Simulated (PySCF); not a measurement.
How exact exchange moves a shielding

Molecule: SMILES CC#[C][Al]([CH3])[Cl], C4H6AlCl.

Atoms are numbered as in `[CH3:1][C:2]#[C:3][Al:4]([CH3:5])[Cl:6]`. Hydrogens are named by the atom that carries them.

GIAO shieldings (ppm, equivalent atoms averaged) in PySCF 2.14 on the PBE0-D3(BJ)/def2-SVP geometry, basis pcSseg-1, gas phase, non-relativistic:

| functional | exact exchange (%) | σ(C1) | σ(Al4) | σ(Cl6) |
| --- | --- | --- | --- | --- |
| BLYP | 0 | 169.6 | 340.7 | 844.9 |
| BP86 | 0 | 173.5 | 345.8 | 852.9 |
| PBE | 0 | 174.1 | 345.2 | 850.9 |
| B3LYP | 20 | 173.7 | 352.4 | 876.6 |
| PBE0 | 25 | 178.5 | 360.7 | 890.3 |
| BHandHLYP | 50 | 178.8 | 370.0 | 914.0 |
| HF | 100 | 186.2 | 402.4 | 964.2 |

(1) Fit each shielding as a line in the percentage of exact exchange.

(2) What does the line predict for mPW1PW91 (25 %), and what does the run give?

Results:

(1) σ(C1) = 172.5 + 0.14 x (rms 1.7 ppm); σ(Al4) = 343.5 + 0.58 x (rms 2.3 ppm); σ(Cl6) = 852.6 + 1.16 x (rms 4.9 ppm). The functionals also differ in their semilocal parts, which the line can't hold; Hartree–Fock has no correlation at all.

(2) σ(C1): 176.0 predicted, 177.4 computed; σ(Al4): 358.0 predicted, 361.6 computed; σ(Cl6): 881.6 predicted, 891.5 computed ppm.

Cost: 8 timed runs behind this (inputs of 12 atoms) needed 5.6 to 14 s of wall time each (median 11 s), on one thread of Arm Neoverse V2. For example: HF/pcSseg-1 NMR shielding, 5.6 s; PBE0/pcSseg-1 NMR shielding, 10 s; BLYP/pcSseg-1 NMR shielding, 14 s; PBE/pcSseg-1 NMR shielding, 14 s. The times give a sense of scale, and aren't a controlled comparison. The hosts were shared with other jobs.
